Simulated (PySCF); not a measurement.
Vertical excitation energies

Compound: In(py)Cl3, C5H5Cl3InN.
Geometry (PBE0-D3(BJ)/def2-SVP, Å), atoms numbered from 1 in this order:
```xyz
15
C5H5Cl3InN angstrom
In     0.108    0.123   -2.727
N      0.057   -0.035   -0.469
C      1.037    0.504    0.263
C      0.985    0.508    1.651
C     -0.116   -0.070    2.280
C     -1.123   -0.640    1.504
C     -0.998   -0.606    0.122
H      1.879    0.925   -0.295
H      1.799    0.955    2.223
H     -0.187   -0.079    3.370
H     -1.997   -1.110    1.958
H     -1.741   -1.054   -0.546
Cl     2.441    0.278   -3.005
Cl    -1.102    2.089   -3.128
Cl    -1.077   -1.864   -3.157
```

Theory: TDDFT wB97X-D/def2-SVPD, vertical, gas phase, core orbitals frozen in the response, def2 core potentials past Kr (PySCF). Spin–orbit coupling is left out.

Predict the UV-vis stick spectrum at this level.

| state | E (eV) | λ (nm) | ν̃ (cm⁻¹) | f | \|μ\| (D) | main configurations (H = HOMO, L = LUMO) |
| --- | --- | --- | --- | --- | --- | --- |
| S1 | 5.54 | 223.9 | 44660 | 0.047 | 1.50 | H-6→L (64%), H-4→L (17%), H-7→L+1 (8%) |
| S2 | 5.79 | 214.0 | 46730 | 0.0052 | 0.49 | H→L+2 (88%) |
| S3 | 5.89 | 210.5 | 47500 | 0.0078 | 0.59 | H-1→L+2 (61%), H-2→L+2 (10%) |
| S4 | 6.00 | 206.7 | 48390 | 0.0028 | 0.35 | H-10→L (26%), H-2→L+2 (24%), H-5→L (18%) |
| S5 | 6.02 | 205.8 | 48590 | 0.0008 | 0.19 | H-4→L+2 (82%), H-6→L+2 (11%) |
| S6 | 6.06 | 204.6 | 48890 | 0.090 | 1.98 | H-2→L+2 (30%), H-3→L+2 (25%), H-1→L+2 (21%) |
| S7 | 6.07 | 204.4 | 48930 | 0.075 | 1.81 | H-3→L+2 (55%), H-2→L+2 (27%) |
| S8 | 6.23 | 199.0 | 50240 | 0.108 | 2.13 | H-5→L+2 (88%) |
| S9 | 6.44 | 192.5 | 51940 | 0.0094 | 0.62 | H-6→L+1 (36%), H-7→L (18%), H-9→L (14%) |
| S10 | 6.56 | 189.1 | 52890 | 0.0010 | 0.21 | H→L (90%) |

Triplets (Tamm–Dancoff): T1 4.40 eV, H-6→L (79%), H-4→L (18%); T2 4.43 eV, H-6→L+1 (53%), H-7→L (14%), H-9→L (12%); T3 5.02 eV, H-7→L (32%), H-9→L (27%), H-6→L+1 (25%); T4 5.46 eV, H→L+2 (91%).

The lowest singlet lies at 5.54 eV (224 nm, ultraviolet) and is of moderate strength; its leading configuration is HOMO-6→LUMO (64%). The strongest level in the table is S6/S7 at 6.06 eV (205 nm, f = 0.165 summed). S6/S7 lie within about 0.01 eV of each other. Löwdin shares by element: HOMO chlorine 98%; LUMO carbon 50% or more, nitrogen 21% (atoms not listed hold the other 28%). Weighted by f, the mean energy of these states is 6.05 eV. The listed states span 1.02 eV, and the widest gap between neighbours is 0.26 eV (S1 to S2). Orbitals of the list HOMO-3 to LUMO+2 that lie within 0.01 eV of each other are written together with a slash and their weights summed (≥ marks a lower bound); for degenerate orbitals outside that list single weights are arbitrary. The window holds the lowest 10 singlets.

The run took 16 min (with the writing of density and orbital grids) on one thread of an Arm Neoverse V2 (shared host), and the process peaked at 1.7 GiB of memory.

One conformer stands for the species.
